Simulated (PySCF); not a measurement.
Screening by computed properties: pick the candidate that meets the target.

All species are isolated and taken at one optimised geometry, non-relativistic unless stated; the electronic structure was computed with PySCF and density fitting.

The conformers computed, where there is a choice (atom-mapped SMILES and torsion angles):
- `[CH3:1][O:2]/[CH:3]=[CH:4]/[C@H:5]([CH3:6])[Cl:7]`: C1–O2–C3–C4 2°, C3–C4–C5–C6 -135°
- `[CH3:1][CH:2]([CH3:3])[Si@H:4]([NH2:5])[C:6]([NH2:7])=[O:8]`: C1–C2–Si4–N5 -178°, C2–Si4–C6–N7 89°, H–N5–Si4–C2 -176°, H–N5–Si4–C2 51°, H–N7–C6–Si4 -177°, H–N7–C6–Si4 1°
- `[CH3:1][CH:2]([CH3:3])[CH2:4][Si:5]([PH2:6])([PH2:7])[Cl:8]`: C1–C2–C4–Si5 -169°, C2–C4–Si5–P6 40°, H–P6–Si5–C4 -91°, H–P6–Si5–C4 176°, H–P7–Si5–C4 -147°, H–P7–Si5–C4 120°
- `[CH3:1][CH2:2][CH2:3][CH2:4][C:5](=[O:6])[Cl:7]`: C1–C2–C3–C4 180°, C2–C3–C4–C5 180°, C3–C4–C5–O6 0°
- `[CH3:1][C:2](=[O:3])[SiH2:4][CH2:5]/[C:6]([SiH3:7])=[CH:8]/[F:9]`: C1–C2–Si4–C5 -175°, C2–Si4–C5–C6 179°, Si4–C5–C6–Si7 -78°
- `[CH2:1]=[C:2]1[C@@H:3]([CH2:4][SiH3:5])[C@H:6]1[O:7][SiH2:8][F:9]`: C2–C3–C4–Si5 146°, C3–C6–O7–Si8 140°, C6–O7–Si8–F9 70°

(1) Wanted: dipole moment below 3 D (PBE0/pcSseg-1) and HOMO energy below -7 eV (PBE0/pcSseg-1), at GFN2-xTB geometries. Which candidate meets both?
A. `CCCCC(=O)Cl`
B. `CC(C)[Si@H](N)C(N)=O`
C. `CO/C=C/[C@H](C)Cl`
D. `CC(C)C[Si](P)(P)Cl`

(2) Wanted: HOMO–LUMO gap below 7.4 eV (PBE0/pcSseg-1) and smallest rotational constant above 0.6 GHz (GFN2-xTB), at GFN2-xTB geometries. Which candidate meets both?
A. `CC(=O)[SiH2]C/C([SiH3])=C/F`
B. `O=C(N)[Si@@H](N)C(C)C`
C. `CCCCC(=O)Cl`
D. `C([C@@H]1C([C@@H]1O[SiH2]F)=C)[SiH3]`

## Answers

(1) D. Computed values:
```
             species  dipole moment  HOMO energy
  CC(C)C[Si](P)(P)Cl         1.78 D     -7.17 eV
   CO/C=C/[C@H](C)Cl         2.53 D     -6.80 eV
         CCCCC(=O)Cl         3.13 D     -8.53 eV
CC(C)[Si@H](N)C(N)=O         4.28 D     -6.64 eV
```

(2) B. Computed values:
| species | HOMO–LUMO gap | smallest rotational constant |
| --- | --- | --- |
| CC(=O)[SiH2]C/C([SiH3])=C/F | 5.66 eV | 0.428 GHz |
| O=C(N)[Si@@H](N)C(C)C | 6.69 eV | 1.115 GHz |
| C([C@@H]1C([C@@H]1O[SiH2]F)=C)[SiH3] | 7.22 eV | 0.530 GHz |
| CCCCC(=O)Cl | 7.60 eV | 0.715 GHz |

Timing: 6 timed runs behind this (PBE0/pcSseg-1 NMR shielding; inputs of 16 to 21 atoms) took 20 to 86 s of wall time each (median 43 s), on one thread of various AMD EPYC and Arm Neoverse processors (where recorded). Some hosts were shared with other jobs.
